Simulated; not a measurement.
Series SnHX3: PBE-D4/def2-TZVP single points on relaxed structures, gas phase. Core potentials for Sn, no spin–orbit coupling. Binding counts from free atoms in the multiplicity of their measured ground term, without zero-point energy. A dash marks a value that wasn't run or was left out as unsound. The structures are stationary points that may keep the symmetry of their start. Remarks come from the PBE and PBE0 runs and from stability tests at other levels; not every state was tested. HOMO above LUMO (over both spins in singlets and doublets, within one spin in higher multiplets; at PBE or PBE0), or a gap under 0.15 eV within one spin, warns that the state may not be the lowest or that an electron is smeared out.

```json
{"species": "SnHBr3", "atoms": "5", "state": "singlet", "geometry": "PBE0-D4/def2-SVP", "HOMO (eV)": "-7.38", "LUMO (eV)": "-3.59", "gap (eV)": "3.80", "vertical IE (eV)": "9.93", "vertical triplet (eV)": "3.88", "binding per atom (eV)": "2.41", "point group (within 0.1 Å)": "C3v", "remarks": "gap within one spin near zero at PBE or PBE0 (+1 doublet), gap within one spin near zero at PBE or PBE0 (triplet)"}
{"species": "SnH(OMe)3 (C3H10O3Sn)", "atoms": "17", "state": "singlet", "geometry": "PBE-D4/def2-SVP", "HOMO (eV)": "-6.26", "LUMO (eV)": "-2.24", "gap (eV)": "4.02", "vertical IE (eV)": "–", "vertical triplet (eV)": "4.06", "binding per atom (eV)": "3.83", "point group (within 0.1 Å)": "–", "remarks": "gap within one spin near zero at PBE or PBE0 (+1 doublet), HOMO above LUMO (+1 doublet), gap within one spin near zero at PBE or PBE0 (triplet)"}
{"species": "SnHEt3 (C6H16Sn)", "atoms": "23", "state": "singlet", "geometry": "r2SCAN-D4/def2-SVP", "HOMO (eV)": "-6.03", "LUMO (eV)": "-0.09", "gap (eV)": "5.94", "vertical IE (eV)": "–", "vertical triplet (eV)": "5.74", "binding per atom (eV)": "3.88", "point group (within 0.1 Å)": "C3", "remarks": "gap within one spin near zero at PBE or PBE0 (+1 doublet), HOMO above LUMO (+1 doublet), gap within one spin near zero at PBE or PBE0 (triplet)"}
{"species": "SnH(OtBu)3 (C12H28O3Sn)", "atoms": "44", "state": "singlet", "geometry": "PBE-D4/def2-SVP", "HOMO (eV)": "-6.03", "LUMO (eV)": "-1.96", "gap (eV)": "4.07", "vertical IE (eV)": "8.21", "vertical triplet (eV)": "3.98", "binding per atom (eV)": "4.17", "point group (within 0.1 Å)": "–", "remarks": "gap within one spin near zero at PBE or PBE0 (+1 doublet)"}
{"species": "SnH(NHtBu)3 (C12H31N3Sn)", "atoms": "47", "state": "singlet", "geometry": "PBE-D4/def2-SVP", "HOMO (eV)": "-5.03", "LUMO (eV)": "-1.01", "gap (eV)": "4.02", "vertical IE (eV)": "–", "vertical triplet (eV)": "–", "binding per atom (eV)": "4.07", "point group (within 0.1 Å)": "–", "remarks": "gap within one spin near zero at PBE or PBE0 (+1 doublet), HOMO above LUMO (+1 doublet), gap within one spin near zero at PBE or PBE0 (triplet), HOMO above LUMO (triplet)"}
```

(1) Estimate the rows for SnHF3 (singlet, PBE0-D4/def2-TZVP geometry); SnH(NCO)3 (C3HN3O3Sn) (singlet, r2SCAN-D4/def2-SVP geometry).

(1) 
```
              species  atoms    state            geometry  HOMO (eV)  LUMO (eV)  gap (eV)  vertical IE (eV)  vertical triplet (eV)  binding per atom (eV)  point group (within 0.1 Å)                                                                                                            remarks
                SnHF3      5  singlet   PBE0-D4/def2-TZVP      -9.29      -3.15      6.13             12.67                   5.73                   3.36                         C3v                                                                                                                  –
SnH(NCO)3 (C3HN3O3Sn)     11  singlet  r2SCAN-D4/def2-SVP      -7.48      -2.95      4.53              9.93                   4.62                   5.31                           –  gap within one spin near zero at PBE or PBE0 (+1 doublet), gap within one spin near zero at PBE or PBE0 (triplet)
```

The gap (eV) runs from 3.80 (SnHBr3) to 6.13 (SnHF3). The vertical IE (eV) runs from 8.21 (SnH(OtBu)3) to 12.67 (SnHF3). The vertical triplet (eV) runs from 3.88 (SnHBr3) to 5.74 (SnHEt3).

Wall time of the runs, where recorded: PBE0-D4/def2-TZVP relaxation (5 atoms), 3.7 s on 4 threads; PBE0-D4/def2-TZVP single point (6 runs, 5 to 44 atoms), 1.4 to 8.5 s each on 2 to 4 threads, plus one NVIDIA H100 GPU for 3 of the runs; PBE-D4/def2-TZVP single point (19 runs, 5 to 47 atoms), 1 to 90 s each on 2 to 4 threads, plus one NVIDIA H100 GPU for 11 of the runs; PBE0-D4/def2-SVP single point (47 atoms), 6.5 s on one NVIDIA H100 GPU, with 2 threads; PBE0-D4/def2-SVP relaxation (5 atoms), 9 s on 4 threads; r2SCAN-D4/def2-SVP relaxation (2 runs, 11 to 23 atoms), 12 to 45 s each on 2 threads, plus one NVIDIA H100 GPU for one of the runs; PBE-D4/def2-SVP relaxation (3 runs, 17 to 47 atoms), 23 to 61 s each on 2 to 4 threads, plus one NVIDIA H100 GPU for 2 of the runs. They ran on 2 to 4 threads of various AMD EPYC, Arm Neoverse and Intel Xeon processors, plus one NVIDIA H100 GPU for 18 of the runs. Launch command of the longest: `dft run in.yaml --threads 2 --pin off --events-out ev --progress --plain --max-ram 32768MiB --backend cuda --devices 0, --max-vram 18GiB`. The times give a sense of scale, and aren't a controlled comparison. The hosts and some GPUs were shared with other jobs. The program was a development build.
